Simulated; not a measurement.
`C=C[CH2][AlH][CH3]` + `F[SiH](F)F` → `C=CC[Si](F)(F)F` + `[CH3][AlH2]`  (formal exchange of groups at a C–Al bond)

Calculated with an electronic-structure code (gas phase, PBE0-D4/def2-TZVP geometries, no zero-point term in ΔE). CCSD(T)/CBS is the MP2 limit (def2-TZVPP, def2-QZVPP) plus CCSD(T) − MP2 in def2-TZVPP, frozen cores. This one scheme is used for every species. DFT in def2-TZVPP. Each species was taken in one conformer, which may not be the lowest.

`C=C[CH2][AlH][CH3]`:

Cartesian coordinates in Å:
```
C 0.681 -0.300 1.672
C 0.420 -1.149 0.629
C 1.078 -1.119 -0.650
Al 0.220 0.739 -0.440
C -1.656 1.066 -0.882
H 0.027 -0.273 2.534
H 1.629 0.222 1.753
H -0.525 -1.689 0.671
H 2.147 -0.921 -0.652
H 0.758 -1.852 -1.380
H 1.337 1.855 -0.310
H -2.095 1.830 -0.235
H -2.269 0.164 -0.797
H -1.752 1.427 -1.911
```

`F[SiH](F)F`:

Cartesian coordinates in Å:
```
F -0.807 -0.116 -1.329
Si -0.005 0.037 0.016
F 1.514 -0.246 -0.282
F -0.521 -1.054 1.024
H -0.181 1.377 0.571
```

`C=CC[Si](F)(F)F`:

```xyz
12

C    -0.046   -0.685   -1.942
C     0.622   -0.402   -0.833
C     0.319    0.745    0.078
Si   -0.455    0.192    1.655
F    -0.621    1.394    2.666
F    -1.889   -0.422    1.422
F     0.419   -0.908    2.373
H    -0.872   -0.070   -2.283
H     0.212   -1.544   -2.549
H     1.440   -1.050   -0.527
H    -0.362    1.457   -0.398
H     1.232    1.293    0.337
```

`[CH3][AlH2]`:

Z-matrix (Å, degrees):
```
C
Al 1 1.950
H 1 1.093 2 112.5
H 1 1.093 2 112.6 3 123.1
H 1 1.097 2 109.5 3 -118.4
H 2 1.590 1 120.6 3 29.8
H 2 1.590 1 120.6 3 -151.5
```

Problem. Is it downhill or uphill in electronic energy at CCSD(T)/CBS, and by how much? (Best estimate.)

Solution. The calculation gave: Uphill: ΔE = +5.1 kJ/mol.

Problem. What do these levels give: PBE-D4, revPBE-D4, B97M-V, PBE0-D4, BHLYP-D4, CAM-B3LYP-D4, revPBE, RPA@PBE/def2-TZVPP, HF/def2-SVP, MP2/def2-SVP, SCS-MP2/def2-TZVPP, CCSD/def2-TZVPP? (An estimate is asked.)

Solution. Computed: PBE-D4 17.1, revPBE-D4 11.0, B97M-V -2.1, PBE0-D4 12.8, BHLYP-D4 -5.9, CAM-B3LYP-D4 -3.7, revPBE 12.6, RPA@PBE/def2-TZVPP 4.3, HF/def2-SVP -33.0, MP2/def2-SVP 2.7, SCS-MP2/def2-TZVPP 4.9, CCSD/def2-TZVPP -1.6 kJ/mol.

Largest T1 diagnostic among the species: 0.012.

From PBE to PBE0 (25 % exact exchange), in def2-TZVPP and without D4, ΔE moves by −4.3 kJ/mol. Leaving LDA and LC-ωPBE aside and taking each functional with its dispersion term where it has one, the values, not all of them listed here, spread over 24.6 kJ/mol, from BHLYP-D4 to r2SCAN-D4. LDA lies +11.0 kJ/mol from PBE without D4. In def2-TZVPP, CCSD(T) changes the Hartree–Fock value by +29.0 kJ/mol (the triples alone add +6.3 kJ/mol) and MP2 changes it by +38.9 kJ/mol.

Wall-clock times of runs on species here (5 to 14 atoms): revPBE-D4/def2-TZVPP single point (4 runs), 1.1 to 2.4 s each on 2 to 4 threads; BHLYP-D4/def2-TZVPP single point (4 runs), 1.2 to 4 s each on 2 to 4 threads; LC-wPBE/def2-TZVPP single point (2 runs), 2.3 to 3.1 s each on 4 threads; r2SCAN-D4/def2-TZVPP single point (4 runs), 2.3 to 6 s each on 2 to 4 threads; PBE0-D4/def2-TZVP relaxation (4 runs), 4.3 s to 2.2 min each on 2 to 4 threads; CCSD(T)/def2-QZVPP single point, 6.2 min on 2 threads. They ran on Arm Neoverse V2 or Intel Xeon Platinum 8488C (where recorded). Some hosts were shared, so the times are rough. The program was a development build.
